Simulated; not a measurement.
A nudged elastic band was laid between two geometries of GeH$_{4}$ (5 atoms, charge 0, multiplicity 1).

Computed with an electronic-structure code, RKS PBE-D4/def2-SVPD.

```yaml
movable_images: 7
climbing_image: yes
spring: 5.0 eV/Å²
optimiser: quadratic models (default)
start_path: through a guess of the saddle point
force_threshold: 0.05 eV/Å
iteration_limit: 60
end_points: relaxed
```

First end point:

```xyz
5
Properties=species:S:1:pos:R:3
Ge 0.255 0.000 0.181
H 0.255 0.000 1.726
H 1.712 0.000 -0.334
H -0.473 1.262 -0.335
H -0.473 -1.262 -0.335
```

Last end point:

```xyz
5
Properties=species:S:1:pos:R:3
Ge 0.240 0.001 -0.786
H 0.784 0.002 1.136
H 1.466 -0.001 0.679
H -0.607 1.154 -0.061
H -0.606 -1.155 -0.065
```

Problem. What changes between the two ends?

Solution. Bonds formed: H2–H3. GeH4 becomes GeH2 + H2.

Problem. What energy profile does the band end with?

Solution. The run converged. The highest image is number 6 of 0 to 8, 1.99 eV above the first end and 0.43 eV above the last; the last end lies 1.57 eV above the first. A vibrational analysis at the climbing image gives one clearly imaginary mode, 1067i cm⁻¹: a first-order saddle point.

| image | path coordinate (Å) | energy (eV) | H2–H3 (Å) |
| --- | --- | --- | --- |
| 0 | 0.00 | 0.00 | 2.52 |
| 1 | 0.21 | 0.10 | 2.33 |
| 2 | 0.43 | 0.40 | 2.13 |
| 3 | 0.64 | 0.87 | 1.92 |
| 4 | 0.85 | 1.40 | 1.72 |
| 5 | 1.07 | 1.83 | 1.51 |
| 6 | 1.28 | 1.99 | 1.28 |
| 7 | 1.55 | 1.76 | 0.99 |
| 8 | 1.81 | 1.57 | 0.82 |

Problem. What is the geometry of the highest image?

Solution. 
```xyz
5
Properties=species:S:1:pos:R:3:forces:R:3
Ge 0.263 0.000 -0.499 -0.01 0.00 -0.02
H 0.559 0.000 1.205 -0.01 0.00 0.01
H 1.560 0.000 0.407 0.02 0.00 0.00
H -0.553 1.265 -0.104 0.00 0.00 0.00
H -0.553 -1.265 -0.105 0.00 0.00 0.00
```

Problem. What are the harmonic wavenumbers there?

Solution. 1067i, 602, 662, 871, 910, 1543, 2003, 2046, 2072 cm⁻¹.

Run time: 85 s on 1 thread of Arm Neoverse V1 (shared host), peak memory 0.11 GiB.
